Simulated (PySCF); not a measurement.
Input for PySCF:
```python
from pyscf import gto, scf, dft

mol = gto.Mole()
mol.atom = '''
    Se    0.00000000    0.00000000    0.00000000
'''
mol.basis = 'pcseg-1'
mol.spin = 2
mol.verbose = 5
mol.build()

mf = dft.UKS(mol)
mf.xc = 'b97m_v'
mf.kernel()
mf.analyze()
```

**Question.** What does this run give for the <S^2>, total energy, HOMO energy, number of basis functions?

**Answer.** 
```json
{
 "<S^2>": "2.003",
 "total_energy": "-2400.7601 Eh",
 "HOMO energy": "-5.86 eV",
 "number_of_basis_functions": "27"
}
```

These values belong to the state on which the SCF converged, which isn't shown to be the lowest.
